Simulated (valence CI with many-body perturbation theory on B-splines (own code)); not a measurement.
# Forbidden lines of Cm45+

Computed by configuration interaction combined with many-body perturbation theory (CI+MBPT): five valence electrons over a frozen Dirac-Fock core [Kr] 4d10, a basis of 7 s, 7 p, 7 d, 7 f, 4 g, 2 h functions for each j, with the one-electron correlation potential Σ1 (screened to all orders), the two-electron term Σ2, the three-electron term Σ3, Breit, model QED; selected single and double excitations, second order for the rest, scaled by the run's own slope (own B-spline code, finite nucleus).

The last digits are not significant, and no measured levels were compared; by estimate large intervals hold to a few tenths of a per cent, small ones and those within an open d or f shell to about a per cent. Among the levels kept, up to 930 cm⁻¹ of a level comes from second order outside the variational space, and about a tenth of that is noise between levels of different J, which matters for small intervals. Only levels of the ground parity were solved; by the run's estimate the other parity begins above the list, which can be wrong where configurations are misplaced.

Lines 1 to 50 of 120 in falling wavelength, among levels below 847330 cm⁻¹, chosen from the decays that carry over 1 % of a level's rate. Wavelengths and rates use the calculated energies. S is in atomic units (e²a₀⁴ for E2 and M2, e²a₀⁶ for E3), for M1 in squared Bohr magnetons. Weak lines are less certain than strong ones. Lines between different terms over intervals too small for the method are left out, as are lines whose strength nearly cancels. Where a level lies close to another of its J and parity, the split of strength between their lines is uncertain.

Levels are named by their leading jj configuration (3d3/2^4 stands for four electrons in 3d with j = 3/2), which in mixed levels can hold well under half, so a name can repeat and another be missing. Letters in brackets count levels of one name in rising energy.

| λ vac (nm) | Upper | Lower | Type | A (s⁻¹) | S (a.u.) |
| --- | --- | --- | --- | --- | --- |
| 3529 | (4f5/2^3 4f7/2^2) J=21/2 | (4f5/2^3 4f7/2^2) J=19/2 | M1 | 2.12e-01 | 7.59e+00 |
| 1827 | (4f5/2^4 4f7/2) J=13/2 | (4f5/2^4 4f7/2) J=11/2 [a] | M1 | 2.82e+00 | 8.91e+00 |
| 1371 | (4f5/2^3 4f7/2^2) J=17/2 [b] | (4f5/2^3 4f7/2^2) J=19/2 | M1 | 9.92e-01 | 1.71e+00 |
| 983.9 | (4f5/2^3 4f7/2^2) J=17/2 [b] | (4f5/2^3 4f7/2^2) J=15/2 [b] | M1 | 1.01e+01 | 6.40e+00 |
| 745.6 | (4f5/2^4 4f7/2) J=11/2 [a] | (4f5/2^4 4f7/2) J=9/2 [a] | M1 | 5.66e+01 | 1.04e+01 |
| 732.9 | (4f5/2^4 4f7/2) J=1/2 | (4f5/2^4 4f7/2) J=3/2 [a] | M1 | 1.41e+02 | 4.12e+00 |
| 507.1 | (4f5/2^4 4f7/2) J=13/2 | (4f5/2^4 4f7/2) J=15/2 | M1 | 8.03e+01 | 5.43e+00 |
| 461.0 | (4f5/2^4 4f7/2) J=3/2 [b] | (4f5/2^4 4f7/2) J=5/2 [b] | M1 | 1.23e+02 | 1.79e+00 |
| 458.6 | (4f5/2^4 4f7/2) J=9/2 [b] | (4f5/2^4 4f7/2) J=7/2 [b] | M1 | 2.30e+02 | 8.22e+00 |
| 395.0 | (4f5/2^4 4f7/2) J=11/2 [b] | (4f5/2^4 4f7/2) J=9/2 [b] | M1 | 2.24e+02 | 6.15e+00 |
| 380.5 | (4f5/2^3 4f7/2^2) J=19/2 | (4f5/2^3 4f7/2^2) J=17/2 [a] | M1 | 2.84e+02 | 1.16e+01 |
| 314.4 | (4f5/2^3 4f7/2^2) J=15/2 [b] | (4f5/2^3 4f7/2^2) J=13/2 [a] | M1 | 3.81e+02 | 7.02e+00 |
| 297.8 | (4f5/2^3 4f7/2^2) J=17/2 [b] | (4f5/2^3 4f7/2^2) J=17/2 [a] | M1 | 1.12e+01 | 1.97e-01 |
| 295.7 | (4f5/2^4 4f7/2) J=9/2 [b] | (4f5/2^4 4f7/2) J=11/2 [a] | M1 | 1.53e+02 | 1.47e+00 |
| 283.5 | (4f5/2^3 4f7/2^2) J=5/2 [c] | (4f5/2^3 4f7/2^2) J=7/2 [b] | M1 | 3.88e+02 | 1.96e+00 |
| 280.7 | (4f5/2^3 4f7/2^2) J=7/2 [b] | (4f5/2^3 4f7/2^2) J=5/2 [a] | M1 | 9.00e+02 | 5.91e+00 |
| 253.7 | (4f5/2^4 4f7/2) J=5/2 [b] | (4f5/2^4 4f7/2) J=7/2 [b] | M1 | 7.69e+02 | 2.79e+00 |
| 227.8 | (4f5/2^4 4f7/2) J=9/2 [a] | (4f5/2^4 4f7/2) J=7/2 [a] | M1 | 2.79e+03 | 1.22e+01 |
| 216.2 | (4f5/2^3 4f7/2^2) J=11/2 [b] | (4f5/2^3 4f7/2^2) J=11/2 [a] | M1 | 4.43e+02 | 1.99e+00 |
| 211.7 | (4f5/2^4 4f7/2) J=9/2 [b] | (4f5/2^4 4f7/2) J=9/2 [a] | M1 | 1.84e+02 | 6.46e-01 |
| 204.9 | (4f5/2^3 4f7/2^2) J=13/2 [b] | (4f5/2^3 4f7/2^2) J=11/2 [a] | M1 | 6.51e+02 | 2.91e+00 |
| 199.0 | (4f5/2^3 4f7/2^2) J=17/2 [b] | (4f5/2^3 4f7/2^2) J=15/2 [a] | M1 | 1.14e+01 | 6.01e-02 |
| 191.3 | (4f5/2^3 4f7/2^2) J=13/2 [c] | (4f5/2^3 4f7/2^2) J=11/2 [a] | M1 | 8.70e+02 | 3.16e+00 |
| 186.4 | (4f5/2^4 4f7/2) J=7/2 [c] | (4f5/2^3 4f7/2^2) J=5/2 [a] | M1 | 3.48e+02 | 6.68e-01 |
| 186.3 | (4f5/2^4 4f7/2) J=11/2 [b] | (4f5/2^4 4f7/2) J=13/2 | M1 | 6.09e+02 | 1.75e+00 |
| 184.8 | (4f5/2^3 4f7/2^2) J=9/2 [c] | (4f5/2^3 4f7/2^2) J=9/2 [a] | M1 | 1.15e+03 | 2.69e+00 |
| 181.9 | (4f5/2^3 4f7/2^2) J=13/2 [c] | (4f5/2^3 4f7/2^2) J=15/2 [a] | M1 | 2.60e+02 | 8.12e-01 |
| 174.3 | (4f5/2^4 4f7/2) J=7/2 [b] | (4f5/2^4 4f7/2) J=5/2 [a] | M1 | 4.66e+03 | 7.32e+00 |
| 169.1 | (4f5/2^4 4f7/2) J=11/2 [b] | (4f5/2^4 4f7/2) J=11/2 [a] | M1 | 1.34e+02 | 2.89e-01 |
| 164.6 | (4f5/2^3 4f7/2^2) J=5/2 [c] | (4f5/2^3 4f7/2^2) J=3/2 [a] | M1 | 2.98e+03 | 2.96e+00 |
| 146.9 | (4f5/2^3 4f7/2^2) J=11/2 [a] | (4f5/2^4 4f7/2) J=9/2 [b] | M1 | 7.18e+02 | 1.01e+00 |
| 144.2 | (4f5/2^4 4f7/2) J=7/2 [b] | (4f5/2^4 4f7/2) J=7/2 [a] | M1 | 2.53e+03 | 2.25e+00 |
| 141.1 | (4f5/2^3 4f7/2^2) J=5/2 [c] | (4f5/2^3 4f7/2^2) J=5/2 [a] | M1 | 3.22e+02 | 2.01e-01 |
| 137.9 | (4f5/2^3 4f7/2^2) J=3/2 [b] | (4f5/2^4 4f7/2) J=3/2 [b] | M1 | 2.99e+03 | 1.16e+00 |
| 137.8 | (4f5/2^4 4f7/2) J=11/2 [b] | (4f5/2^4 4f7/2) J=9/2 [a] | M1 | 7.26e+02 | 8.46e-01 |
| 133.0 | (4f5/2^3 4f7/2^2) J=9/2 [b] | (4f5/2^4 4f7/2) J=11/2 [b] | M1 | 1.95e+03 | 1.71e+00 |
| 123.2 | (4f5/2^3 4f7/2^2) J=5/2 [b] | (4f5/2^4 4f7/2) J=5/2 [b] | M1 | 2.23e+03 | 9.29e-01 |
| 122.1 | (4f5/2^3 4f7/2^2) J=9/2 [c] | (4f5/2^4 4f7/2) J=11/2 [b] | M1 | 3.12e+02 | 2.10e-01 |
| 112.4 | (4f5/2^3 4f7/2^2) J=11/2 [b] | (4f5/2^4 4f7/2) J=11/2 [b] | M1 | 1.72e+03 | 1.09e+00 |
| 111.2 | (4f5/2^4 4f7/2) J=5/2 [b] | (4f5/2^4 4f7/2) J=3/2 [a] | M1 | 5.08e+03 | 1.56e+00 |
| 109.7 | (4f5/2^4 4f7/2) J=9/2 [b] | (4f5/2^4 4f7/2) J=7/2 [a] | M1 | 2.74e+03 | 1.34e+00 |
| 107.5 | (4f5/2^3 4f7/2^2) J=7/2 [b] | (4f5/2^4 4f7/2) J=9/2 [b] | M1 | 1.50e+03 | 5.53e-01 |
| 107.0 | (4f5/2^4 4f7/2) J=7/2 [c] | (4f5/2^4 4f7/2) J=5/2 [b] | M1 | 2.97e+03 | 1.08e+00 |
| 106.7 | (4f5/2^3 4f7/2^2) J=15/2 [a] | (4f5/2^4 4f7/2) J=13/2 | M1 | 5.55e+03 | 4.00e+00 |
| 106.2 | (4f5/2^3 4f7/2^2) J=3/2 [b] | (4f5/2^4 4f7/2) J=5/2 [b] | M1 | 7.88e+03 | 1.40e+00 |
| 103.3 | (4f5/2^4 4f7/2) J=5/2 [b] | (4f5/2^4 4f7/2) J=5/2 [a] | M1 | 1.80e+03 | 4.42e-01 |
| 102.3 | (4f5/2^3 4f7/2^2) J=7/2 [a] | (4f5/2^4 4f7/2) J=7/2 [b] | M1 | 1.06e+04 | 3.36e+00 |
| 102.1 | (4f5/2^4 4f7/2) J=3/2 [b] | (4f5/2^4 4f7/2) J=1/2 | M1 | 8.34e+02 | 1.32e-01 |
| 99.66 | (4f5/2^3 4f7/2^2) J=9/2 [a] | (4f5/2^4 4f7/2) J=9/2 [a] | M1 | 1.11e+04 | 4.08e+00 |
| 99.51 | (4f5/2^3 4f7/2^2) J=9/2 [b] | (4f5/2^4 4f7/2) J=9/2 [b] | M1 | 1.81e+04 | 6.60e+00 |

Run time: the calculation behind this needed 4.5 min of wall time on one thread of Intel Xeon at 2.3 GHz. The host was shared, so the time is rough.
